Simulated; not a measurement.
Reactions of ethylmethylamine.

Gas-phase electronic energies from the program, PBE0-D4/def2-TZVP geometries. CCSD(T)/CBS is the MP2 limit (def2-TZVPP, def2-QZVPP) plus CCSD(T) − MP2 in def2-TZVPP, frozen cores. This one scheme is used for every species, atoms too. Functionals use def2-TZVPP. No spin–orbit coupling; open shells (•) take unrestricted orbitals. Spin–orbit coupling would lower the free atoms: a little for C. def2 core potentials past Kr. Bonds to As, W are less sure, by a few kJ/mol each and by 10 to 20 or more in all where they break to atoms, as the def2 sets lack core-valence functions. Scalar relativity is left out up to krypton. Each species was taken in one conformer, which may not be the lowest.

| reaction | B2PLYP (eV) | HF/CBS(def2) (eV) | ωB97M-V (eV) | CCSD(T)/CBS(def2) (eV) |
| --- | --- | --- | --- | --- |
| `CCNC` → 3 C• + 9 H• + N• | 50.18 | 37.35 | 50.75 | 50.58 |
| `CCNC` + `C=N` → `C=NCNC` + CH₄ | -0.11 | -0.04 | -0.10 | -0.08 |
| `CCNC` + `CC(F)S` → `CSC(C)F` + `CNC` | 0.12 | 0.16 | 0.11 | 0.12 |
| `CCNC` → `[CH2]` (triplet) + `CNC` | 4.48 | 3.07 | 4.61 | 4.60 |
| `CCNC` + `BNC` → `BN(C)CC` + CH₃NH₂ | 0.06 | 0.14 | 0.03 | 0.00 |
| `CCNC` → `CN(C)C` | 0.24 | 0.27 | 0.24 | 0.24 |
| `CCNC` → `[CH2]` (triplet) + `CCN` | 4.15 | 2.76 | 4.27 | 4.23 |
| `CCNC` + `[AsH3]` → `CNC[AsH2]` + CH₄ | -0.10 | 0.02 | -0.09 | -0.11 |
| `CCNC` + `[O]=[W]([OH])([F])=[S]` → `C[O][W](=[O])([F])=[S]` + `CNC` | 0.43 | 0.39 | 0.50 | 0.50 |
| `CCNC` + `OB1CO1` → `CC1OB1O` + `CCN` | -0.41 | -0.37 | -0.41 | -0.42 |

Largest T1 diagnostic: 0.023, for `[O]=[W]([OH])([F])=[S]`.

Wall-clock times of runs on species here (3 to 15 atoms): PBE0-D4/def2-TZVPP single point (19 runs), 0.25 to 10 s each; wB97M-V/def2-TZVPP single point (19 runs), 0.9 to 30 s each; MP2/def2-QZVPP single point (15 runs), 4.6 to 73 s each; CCSD(T)/def2-TZVPP single point (19 runs), 0.55 s to 14 min each. They ran on 2 to 4 threads of various AMD EPYC, Arm Neoverse and Intel Xeon processors (where recorded). Some hosts were shared, and the program was a development build.
